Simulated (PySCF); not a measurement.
Isomers of C6H13NOSi.

All values: PBE0/pcSseg-1 (PySCF) at GFN2-xTB geometries, gas phase, one conformer each.

(1) Rank by the highest Hirshfeld charge on any atom, lowest value first.
A. `[CH3:1][C:2]#[C:3][CH2:4][Si@H:5]([NH2:6])[O:7][CH2:8][CH3:9]` with C3–C4–Si5–N6 -57°, C4–Si5–N6–H -176° and 48°, C4–Si5–O7–C8 54°, Si5–O7–C8–C9 65°
B. `[CH3:1][NH:2][C:3](=[O:4])/[CH:5]=[CH:6]/[SiH:7]([CH3:8])[CH3:9]` with C1–N2–C3–O4 -2°, N2–C3–C5–C6 -175°, C5–C6–Si7–C8 135°
C. `[CH2:1]=[N:2][C:3](=[O:4])[C@@H:5]([SiH3:6])[CH:7]([CH3:8])[CH3:9]` with C1–N2–C3–O4 91°, N2–C3–C5–Si6 112°, C3–C5–C7–C8 66°
D. `[CH3:1][C:2](=[O:3])[C@H:4]1[CH2:5][CH2:6][N:7]([SiH3:8])[CH2:9]1` with C1–C2–C4–C5 166°, C2–C4–C5–C6 110°, C4–C5–C6–N7 30°, C5–C6–N7–Si8 160°, C6–N7–C9–C4 37°
E. `[H]/[N:9]=[CH:8]/[C:5]([SiH2:4][C:2]([CH3:1])=[O:3])([CH3:6])[CH3:7]` with C1–C2–Si4–C5 -141°, C2–Si4–C5–C6 -61°, Si4–C5–C8–N9 7°
F. `[CH3:1][CH2:2][NH:3][C:4](=[O:5])[C@@H:6]1[CH2:7][CH2:8][SiH2:9]1` with C1–C2–N3–C4 110°, C2–N3–C4–O5 8°, N3–C4–C6–C7 -162°, C4–C6–C7–C8 -125°, C6–C7–C8–Si9 10°, C7–C8–Si9–C6 -8°, C4–C6–Si9–C8 125°

(2) Rank by the highest IAO charge on any atom, highest value first.
A. `[CH2:1]=[N:2][C:3](=[CH2:4])[O:5][SiH2:6][CH:7]([CH3:8])[CH3:9]` with C1–N2–C3–C4 -41°, N2–C3–O5–Si6 1°, C3–O5–Si6–C7 179°, O5–Si6–C7–C8 -62°
B. `[CH3:1]/[N:2]=[CH:3]\[C@H:4]([CH3:5])[C:6](=[O:7])[CH2:8][SiH3:9]` with N2–C3–C4–C5 -114°, C3–C4–C6–O7 71°, C4–C6–C8–Si9 88°
C. `[H]/[N:9]=[CH:8]/[C:5]([SiH2:4][C:2]([CH3:1])=[O:3])([CH3:6])[CH3:7]` with C1–C2–Si4–C5 -141°, C2–Si4–C5–C6 -61°, Si4–C5–C8–N9 7°
D. `[CH2:1]=[N:2][C:3](=[O:4])[C@@H:5]([SiH3:6])[CH:7]([CH3:8])[CH3:9]` with C1–N2–C3–O4 91°, N2–C3–C5–Si6 112°, C3–C5–C7–C8 66°
E. `[CH2:1]=[CH:2][Si@@H:3]([NH:4][CH:5]=[O:6])[CH:7]([CH3:8])[CH3:9]` with C1–C2–Si3–N4 -35°, C2–Si3–N4–C5 -178°, Si3–N4–C5–O6 -1°, C2–Si3–C7–C8 59°
F. `[CH3:1][C:2](=[O:3])[C@H:4]1[CH2:5][CH2:6][N:7]([SiH3:8])[CH2:9]1` with C1–C2–C4–C5 166°, C2–C4–C5–C6 110°, C4–C5–C6–N7 30°, C5–C6–N7–Si8 160°, C6–N7–C9–C4 37°

(3) Rank by HOMO–LUMO gap, lowest first.
A. `[CH3:1][C:2](=[O:3])[C@@H:4]1[CH2:5][C@@:6]1([SiH3:7])[CH2:8][NH2:9]` with C1–C2–C4–C5 -132°, C5–C6–C8–N9 36°, C6–C8–N9–H -71° and 171°
B. `[O:1]=[C:2]1[CH2:3][CH2:4][CH:5]([NH:6][SiH3:7])[CH2:8][CH2:9]1` with C4–C5–N6–Si7 -52°, O1–C2–C3–C4 -128°, C2–C3–C4–C5 -55°, C3–C4–C5–N6 -63°, C4–C5–C8–C9 -59°
C. `[CH2:1]=[N:2][C:3](=[CH2:4])[O:5][SiH2:6][CH:7]([CH3:8])[CH3:9]` with C1–N2–C3–C4 -41°, N2–C3–O5–Si6 1°, C3–O5–Si6–C7 179°, O5–Si6–C7–C8 -62°
D. `[CH2:1]=[N:2][C:3](=[O:4])[C@@H:5]([SiH3:6])[CH:7]([CH3:8])[CH3:9]` with C1–N2–C3–O4 91°, N2–C3–C5–Si6 112°, C3–C5–C7–C8 66°
E. `[CH3:1][C:2](=[O:3])[C@H:4]1[CH2:5][CH2:6][N:7]([SiH3:8])[CH2:9]1` with C1–C2–C4–C5 166°, C2–C4–C5–C6 110°, C4–C5–C6–N7 30°, C5–C6–N7–Si8 160°, C6–N7–C9–C4 37°
F. `[CH3:1]/[N:2]=[CH:3]\[C:4](=[O:5])[CH2:6][CH2:7][SiH2:8][CH3:9]` with N2–C3–C4–O5 -69°, C3–C4–C6–C7 -168°, C4–C6–C7–Si8 63°, C6–C7–Si8–C9 167°

Answers

(1) E (+0.294 e), C (+0.310 e), D (+0.342 e), F (+0.353 e), B (+0.381 e), A (+0.442 e).

(2) E (+1.003 e), A (+0.981 e), F (+0.743 e), C (+0.674 e), B (+0.624 e), D (+0.597 e).

(3) C (5.17 eV), F (5.56 eV), E (6.11 eV), D (6.25 eV), A (6.40 eV), B (6.55 eV).

All values together:

```json
{"SMILES": "CC#CC[Si@H](N)OCC", "μ (D)": "1.44", "HOMO (eV)": "-6.77", "LUMO (eV)": "1.22", "lowest IAO charge (e)": "-0.858 (N)", "highest IAO charge (e)": "+1.247 (Si)", "lowest Hirshfeld charge (e)": "-0.312 (N)", "highest Hirshfeld charge (e)": "+0.442 (Si)"}
{"SMILES": "CC(=O)[C@@H]1C[C@@]1([SiH3])CN", "μ (D)": "3.63", "HOMO (eV)": "-7.05", "LUMO (eV)": "-0.65", "lowest IAO charge (e)": "-0.581 (N)", "highest IAO charge (e)": "+0.622 (Si)", "lowest Hirshfeld charge (e)": "-0.224 (N)", "highest Hirshfeld charge (e)": "+0.270 (Si)"}
{"SMILES": "CC(=O)[C@H]1CCN([SiH3])C1", "μ (D)": "2.28", "HOMO (eV)": "-6.48", "LUMO (eV)": "-0.37", "lowest IAO charge (e)": "-0.515 (N)", "highest IAO charge (e)": "+0.743 (Si)", "lowest Hirshfeld charge (e)": "-0.226 (O)", "highest Hirshfeld charge (e)": "+0.342 (Si)"}
{"SMILES": "C=NC(=O)[C@@H]([SiH3])C(C)C", "μ (D)": "3.24", "HOMO (eV)": "-7.30", "LUMO (eV)": "-1.05", "lowest IAO charge (e)": "-0.467 (O)", "highest IAO charge (e)": "+0.597 (Si)", "lowest Hirshfeld charge (e)": "-0.263 (O)", "highest Hirshfeld charge (e)": "+0.310 (Si)"}
{"SMILES": "C=C[Si@@H](NC=O)C(C)C", "μ (D)": "3.47", "HOMO (eV)": "-7.54", "LUMO (eV)": "-0.66", "lowest IAO charge (e)": "-0.603 (N)", "highest IAO charge (e)": "+1.003 (Si)", "lowest Hirshfeld charge (e)": "-0.265 (O)", "highest Hirshfeld charge (e)": "+0.399 (Si)"}
{"SMILES": "CCNC(=O)[C@@H]1CC[SiH2]1", "μ (D)": "3.38", "HOMO (eV)": "-7.13", "LUMO (eV)": "-0.01", "lowest IAO charge (e)": "-0.542 (C)", "highest IAO charge (e)": "+0.750 (Si)", "lowest Hirshfeld charge (e)": "-0.284 (O)", "highest Hirshfeld charge (e)": "+0.353 (Si)"}
{"SMILES": "C/N=C\\C(=O)CC[SiH2]C", "μ (D)": "2.32", "HOMO (eV)": "-6.78", "LUMO (eV)": "-1.22", "lowest IAO charge (e)": "-0.715 (C)", "highest IAO charge (e)": "+0.761 (Si)", "lowest Hirshfeld charge (e)": "-0.213 (C)", "highest Hirshfeld charge (e)": "+0.338 (Si)"}
{"SMILES": "C/N=C\\[C@H](C)C(=O)C[SiH3]", "μ (D)": "3.47", "HOMO (eV)": "-6.84", "LUMO (eV)": "-0.95", "lowest IAO charge (e)": "-0.583 (C)", "highest IAO charge (e)": "+0.624 (Si)", "lowest Hirshfeld charge (e)": "-0.231 (O)", "highest Hirshfeld charge (e)": "+0.330 (Si)"}
{"SMILES": "[H]/N=C/C(C)(C)[SiH2]C(C)=O", "μ (D)": "2.80", "HOMO (eV)": "-6.35", "LUMO (eV)": "-0.70", "lowest IAO charge (e)": "-0.473 (C)", "highest IAO charge (e)": "+0.674 (Si)", "lowest Hirshfeld charge (e)": "-0.226 (O)", "highest Hirshfeld charge (e)": "+0.294 (Si)"}
{"SMILES": "O=C1CCC(N[SiH3])CC1", "μ (D)": "3.47", "HOMO (eV)": "-6.93", "LUMO (eV)": "-0.37", "lowest IAO charge (e)": "-0.686 (N)", "highest IAO charge (e)": "+0.735 (Si)", "lowest Hirshfeld charge (e)": "-0.246 (O)", "highest Hirshfeld charge (e)": "+0.344 (Si)"}
{"SMILES": "C=NC(=C)O[SiH2]C(C)C", "μ (D)": "1.64", "HOMO (eV)": "-6.57", "LUMO (eV)": "-1.41", "lowest IAO charge (e)": "-0.584 (O)", "highest IAO charge (e)": "+0.981 (Si)", "lowest Hirshfeld charge (e)": "-0.189 (O)", "highest Hirshfeld charge (e)": "+0.377 (Si)"}
{"SMILES": "CNC(=O)/C=C/[SiH](C)C", "μ (D)": "3.62", "HOMO (eV)": "-7.31", "LUMO (eV)": "-1.15", "lowest IAO charge (e)": "-0.721 (C)", "highest IAO charge (e)": "+0.928 (Si)", "lowest Hirshfeld charge (e)": "-0.287 (O)", "highest Hirshfeld charge (e)": "+0.381 (Si)"}
```

Conformers: `[CH3:1][C:2]#[C:3][CH2:4][Si@H:5]([NH2:6])[O:7][CH2:8][CH3:9]` with C3–C4–Si5–N6 -57°, C4–Si5–N6–H -176° and 48°, C4–Si5–O7–C8 54°, Si5–O7–C8–C9 65°; `[CH3:1][C:2](=[O:3])[C@@H:4]1[CH2:5][C@@:6]1([SiH3:7])[CH2:8][NH2:9]` with C1–C2–C4–C5 -132°, C5–C6–C8–N9 36°, C6–C8–N9–H -71° and 171°; `[CH3:1][C:2](=[O:3])[C@H:4]1[CH2:5][CH2:6][N:7]([SiH3:8])[CH2:9]1` with C1–C2–C4–C5 166°, C2–C4–C5–C6 110°, C4–C5–C6–N7 30°, C5–C6–N7–Si8 160°, C6–N7–C9–C4 37°; `[CH2:1]=[N:2][C:3](=[O:4])[C@@H:5]([SiH3:6])[CH:7]([CH3:8])[CH3:9]` with C1–N2–C3–O4 91°, N2–C3–C5–Si6 112°, C3–C5–C7–C8 66°; `[CH2:1]=[CH:2][Si@@H:3]([NH:4][CH:5]=[O:6])[CH:7]([CH3:8])[CH3:9]` with C1–C2–Si3–N4 -35°, C2–Si3–N4–C5 -178°, Si3–N4–C5–O6 -1°, C2–Si3–C7–C8 59°; `[CH3:1][CH2:2][NH:3][C:4](=[O:5])[C@@H:6]1[CH2:7][CH2:8][SiH2:9]1` with C1–C2–N3–C4 110°, C2–N3–C4–O5 8°, N3–C4–C6–C7 -162°, C4–C6–C7–C8 -125°, C6–C7–C8–Si9 10°, C7–C8–Si9–C6 -8°, C4–C6–Si9–C8 125°; `[CH3:1]/[N:2]=[CH:3]\[C:4](=[O:5])[CH2:6][CH2:7][SiH2:8][CH3:9]` with N2–C3–C4–O5 -69°, C3–C4–C6–C7 -168°, C4–C6–C7–Si8 63°, C6–C7–Si8–C9 167°; `[CH3:1]/[N:2]=[CH:3]\[C@H:4]([CH3:5])[C:6](=[O:7])[CH2:8][SiH3:9]` with N2–C3–C4–C5 -114°, C3–C4–C6–O7 71°, C4–C6–C8–Si9 88°; `[H]/[N:9]=[CH:8]/[C:5]([SiH2:4][C:2]([CH3:1])=[O:3])([CH3:6])[CH3:7]` with C1–C2–Si4–C5 -141°, C2–Si4–C5–C6 -61°, Si4–C5–C8–N9 7°; `[O:1]=[C:2]1[CH2:3][CH2:4][CH:5]([NH:6][SiH3:7])[CH2:8][CH2:9]1` with C4–C5–N6–Si7 -52°, O1–C2–C3–C4 -128°, C2–C3–C4–C5 -55°, C3–C4–C5–N6 -63°, C4–C5–C8–C9 -59°; `[CH2:1]=[N:2][C:3](=[CH2:4])[O:5][SiH2:6][CH:7]([CH3:8])[CH3:9]` with C1–N2–C3–C4 -41°, N2–C3–O5–Si6 1°, C3–O5–Si6–C7 179°, O5–Si6–C7–C8 -62°; `[CH3:1][NH:2][C:3](=[O:4])/[CH:5]=[CH:6]/[SiH:7]([CH3:8])[CH3:9]` with C1–N2–C3–O4 -2°, N2–C3–C5–C6 -175°, C5–C6–Si7–C8 135°.

Time and hardware: 12 timed runs behind this (PBE0/pcSseg-1 NMR shielding; inputs of 22 atoms) needed 41 s to 3 min of wall time each (median 78 s), on one thread of various AMD EPYC, Arm Neoverse and Intel Xeon processors (where recorded). Some hosts were shared with other jobs, which can slow a run.
